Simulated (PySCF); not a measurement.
Input for PySCF:
```python
from pyscf import gto, scf, dft

mol = gto.M(
    atom='''
C    -2.151560   -1.054353   -0.187000
O    -1.037066   -0.602829    0.564913
C    -0.740969    0.759780    0.443960
C     0.323263    1.035349   -0.630172
O     1.646239    0.692320   -0.086505
C     1.873565   -0.733662    0.088834
H    -3.060519   -0.524949    0.107581
H    -2.259088   -2.110624    0.045406
H    -1.992839   -0.931520   -1.262531
H    -0.356108    1.098641    1.411680
H    -1.635965    1.344452    0.203913
H     0.353005    2.099519   -0.865766
H     0.130603    0.448120   -1.532174
H     2.344771    1.050330   -0.671542
H     2.805482   -0.851175    0.638893
H     1.042110   -1.131258    0.673113
H     1.929361   -1.250151   -0.869566
''',
    basis='sto-3g',
    charge=1,
    spin=0,
    verbose=4,
)

mf = dft.RKS(mol)
mf.xc = 'camb3lyp'
mf.kernel()
```

What is the computed total energy (CAMB3LYP/STO-3G in PySCF)?

-305.106293 Ha

Predict the nuclear repulsion energy from CAMB3LYP/STO-3G.

275.0134 Eh

What is the computed Mulliken (on the basis functions themselves) charges in atom order (CAMB3LYP/STO-3G)?

C1 -0.14, O2 -0.22, C3 -0.04, C4 -0.04, O5 -0.12, C6 -0.13, H7 0.10, H8 0.12, H9 0.08, H10 0.12, H11 0.12, H12 0.15, H13 0.14, H14 0.36, H15 0.16, H16 0.18, H17 0.15

Estimate the number of basis functions that CAMB3LYP/STO-3G returns for this input.

41

Roughly what does it cost on one core?

around 18 core-seconds (rough).
